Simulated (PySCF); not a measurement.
Below is a simulated gas-phase C 1s photoelectron spectrum of `FC[C@H](C=C)[GeH3]`.

Every computed line was given a Gaussian of 0.6 eV full width at half maximum and an area set by the number of equivalent atoms; the highest printed point is 100. Method: PySCF 2.14.0, delta-SCF UKS SCAN, pcX-2 on the ionised atom, pcseg-1 elsewhere, spin-free X2C.

binding energy (eV), intensity and a bar:
```
    289.3          0 
    289.4          1 
    289.5          2 #
    289.6          5 #
    289.7         10 ###
    289.8         19 ######
    289.9         31 #########
    290.0         44 #############
    290.1         55 ################
    290.2         63 ###################
    290.3         70 #####################
    290.4         78 #######################
    290.5         88 ##########################
    290.6         97 #############################
    290.7        100 ##############################
    290.8         93 ############################
    290.9         76 #######################
    291.0         54 ################
    291.1         34 ##########
    291.2         18 #####
    291.3          8 ###
    291.4          3 #
    291.5          1 
    291.6          0 
    291.7          0 
    291.8          0 
    291.9          0 
    292.0          0 
    292.1          0 
    292.2          0 
    292.3          1 
    292.4          2 #
    292.5          5 #
    292.6         11 ###
    292.7         20 ######
    292.8         31 #########
    292.9         42 #############
    293.0         49 ###############
    293.1         49 ###############
    293.2         41 ############
    293.3         30 #########
    293.4         19 ######
    293.5         10 ###
    293.6          5 #
    293.7          2 #
    293.8          1 
    293.9          0
```

**Question.** How many maxima does the curve show, and how many computed lines lie under it?

**Answer.** The curve has 2 maxima (at 290.7 and 293.0 eV). Under it lie 4 lines from 4 inequivalent carbon sites. At this width some lines have no maximum of their own.

**Question.** Decompose the envelope and assign each component. Numbering: `[CH2:1]=[CH:2][C@H:3]([GeH3:4])[CH2:5][F:6]`.

**Answer.** 
```csv
position (eV),relative area,line,atoms,environment
290.15,1,C 1s,C1,terminal =CH2 carbon
290.64,1,C 1s,C3,sp3 carbon bound to germanium
290.79,1,C 1s,C2,alkene CH carbon
293.05,1,C 1s,C5,sp3 C–F carbon
```

**Question.** What are the centre and the root-mean-square width of the whole band?

**Answer.** The area-weighted mean of the lines is 291.16 eV. Their own spread about it is 1.12 eV (rms) and each Gaussian has σ = 0.6/2.355 = 0.25 eV; the variances add, which gives 1.14 eV.

The listed C 1s values span 2.90 eV, from C1 (bonded to C (double bond) and 2 H) to C5 (bonded to F, C and 2 H). The widest gap between neighbouring values is 2.26 eV, between 290.79 and 293.05 eV. Summing the Pauling electronegativity differences to the bonded atoms, each weighted by its formal bond order, gives -0.70 for the lowest site and +0.73 for the highest; no listed site has a larger sum than the highest. The smallest sum, -0.89, belongs to C3, 0.49 eV above the lowest.

The curve has no shake-up lines and no vibrational structure. Geometry: PBE0-D3(BJ)/def2-SVP, one conformer, isolated molecule.

Shape of the structure used: `[CH2:1]=[CH:2][C@H:3]([GeH3:4])[CH2:5][F:6]`: C1–C2–C3–Ge4 -110°, C2–C3–C5–F6 168°.

Time and hardware: the PySCF run behind this (15 atoms in its input) needed 48 s (wall time) on one thread of Arm Neoverse V2, with a peak memory of 0.66 GiB. The host was shared with other jobs, which can slow a run.
